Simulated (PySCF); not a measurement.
PySCF was given this input:
```python
from pyscf import gto, scf, dft

mol = gto.Mole()
mol.atom = '''
    F    -0.619701    1.103304   -0.056819
    C    -0.009064   -0.008432    0.308886
    F    -0.640509   -1.086531   -0.117207
    F     1.266253   -0.011152   -0.031899
'''
mol.basis = '6-31g**'
mol.charge = 0
mol.spin = 1
mol.verbose = 4
mol.build()

mf = dft.UKS(mol)
mf.xc = 'pbe0'
mf = mf.density_fit(auxbasis='def2-universal-jkfit')
mf.kernel()
```

Question: What is the computed dipole moment (DF-PBE0/6-31G** in PySCF)?

Answer: 0.17 D

Question: Give the Mulliken (on the basis functions themselves) charges in atom order at the level DF-PBE0/6-31G**.

Answer: F1 -0.26, C2 0.77, F3 -0.26, F4 -0.26

Question: Give the nuclear repulsion energy at the level DF-PBE0/6-31G**.

Answer: 123.6376 Eh

Question: Predict the number of basis functions from DF-PBE0/6-31G**.

Answer: 56

Question: Predict the <S^2> from DF-PBE0/6-31G**.

Answer: 0.752

Question: What is the computed total energy (DF-PBE0/6-31G**)?

Answer: -337.2313 Eh

These values belong to the state on which the SCF converged, which isn't shown to be the lowest.
